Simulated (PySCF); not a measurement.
Work out the structure from these simulated measurements.

Elements present: C, H and N. Monoisotopic mass: 109.0891 u.

| Item | Value |
| --- | --- |
| Polarisability | 89.2 au [CAM-B3LYP/def2-SVPD] |
| 1H NMR | chemical shifts (computed TMS as zero) by class: 7.87 (1 H), 7.08 (1 H), 3.06 (1 H), 1.51 (1 H), 1.42 (1 H), 1.42 (1 H), 1.11 (3 H), 0.90 (1 H), 0.45 (1 H) ppm [GIAO PBE0/pcSseg-1] |
| 13C NMR | chemical shifts (computed TMS as zero) by class: 151.5 (1 C), 54.3 (1 C), 27.4 (1 C), 22.7 (1 C), 19.6 (1 C), 18.6 (1 C), 16.6 (1 C) ppm [GIAO PBE0/pcSseg-1] |
| UV, strongest line | among the 8 lowest singlet transitions: S2 at 6.64 eV (187 nm, f = 0.344) [TDDFT CAM-B3LYP/def2-SVPD] |
| Rotational structure | rotational constants A, B, C: 3.145, 1.668, 1.261 GHz [GFN2-xTB] |
| Triplet | lowest triplet excitation (Tamm–Dancoff): 4.20 eV [TDA CAM-B3LYP/def2-SVPD] |
| Dipole | 1.16 D [CAM-B3LYP/def2-SVPD] |
| UV, first state | lowest singlet excitation: 5.01 eV (248 nm, f = 0.002) [TDDFT CAM-B3LYP/def2-SVPD] |
| NMR, other nuclei | isotropic shieldings of nuclei other than C and H, by class: -149 (1 N) ppm [GIAO PBE0/pcSseg-1] |

The electronic properties come from PySCF, for the isolated species, density fitting. Levels stand in brackets. Geometry: GFN2-xTB, one conformer, isolated molecule. Each NMR value is the plain mean over a class of atoms that symmetry, rotation or inversion makes alike.

Question: Which formula fits the mass and the elements?

Answer: C7H11N (calculated 109.0891). No other formula that holds each of these elements comes within 0.0003 u with a fitting electron parity and a possible valence count.

Question: Propose a structure and show how it fits.

Answer: Numbering: `[CH2:1]=[N:2][C@@H:3]1[CH2:4][C@@:5]12[CH2:6][C@H:7]2[CH3:8]`. Its formula, C7H11N, gives 3 degrees of unsaturation: 2 rings and 1 π bond in the structure found. 7 carbons fall into 7 classes; from least to most shielded: imine carbon [C1] (151.5 ppm), ring sp3 carbon bound to nitrogen [C3] (54.3 ppm), sp3 carbon at a ring junction [C5] (27.4 ppm), three-membered-ring carbon [C4] (22.7 ppm), methyl carbon [C8] (19.6 ppm), three-membered-ring carbon [C7] (18.6 ppm), three-membered-ring carbon [C6] (16.6 ppm). Hydrogen classes from least to most shielded: 1 H on an imine carbon, C1 (7.87 ppm), 1 H on an imine carbon, C1 (7.08 ppm), 1 H on an sp3 carbon bound to nitrogen, C3 (3.06 ppm), 1 H on a three-membered-ring carbon, C4 (1.51 ppm), 1 H on a three-membered-ring carbon, C4 (1.42 ppm), 1 H on a three-membered-ring carbon, C7 (1.42 ppm), 3 H on a methyl carbon, C8 (1.11 ppm, a mean of values up to 1.5 ppm apart in this geometry), 1 H on a three-membered-ring carbon, C6 (0.90 ppm), 1 H on a three-membered-ring carbon, C6 (0.45 ppm). The other shieldings belong to: -149 ppm, imine nitrogen [N2]. The optimised geometry has point group C1 and is an asymmetric top. Structure: `C=N[C@@H]1C[C@@]12C[C@H]2C`. Computed isomers that give other values at the same levels: `C=C/C=N/C(C)=C\C` (13C chemical shifts (computed TMS as zero) by class: 150.6 (1 C), 147.1 (1 C), 142.0 (1 C), 140.5 (1 C), 129.4 (1 C), 19.1 (1 C), 16.5 (1 C) ppm); `CC(C)(C)/C=C\C#N` (rotational constant A: 3.615 GHz; this holds for the one conformer computed); `C=C(C)/C=N\C(=C)C` (13C chemical shifts (computed TMS as zero) by class: 159.2 (1 C), 158.1 (1 C), 150.2 (1 C), 135.7 (1 C), 92.1 (1 C), 25.7 (1 C), 23.5 (1 C) ppm). The assignments are read from this structure; whether some other isomer fits the data as well wasn't checked. The mirror image fits equally.

Shape of the structure used: `[CH2:1]=[N:2][C@@H:3]1[CH2:4][C@@:5]12[CH2:6][C@H:7]2[CH3:8]`: C1–N2–C3–C4 -148°.

Wall times with 19 atoms in the input: PBE0/pcSseg-1 NMR shielding (3 runs), 31 to 37 s each; TDDFT PBE0/def2-SVPD, 1.7 min; TDDFT CAM-B3LYP/def2-SVPD, 1.7 min. They ran on one thread of Arm Neoverse V1 (where recorded). Each time covers all that its run computed. Some hosts were shared with other jobs, which can slow a run.
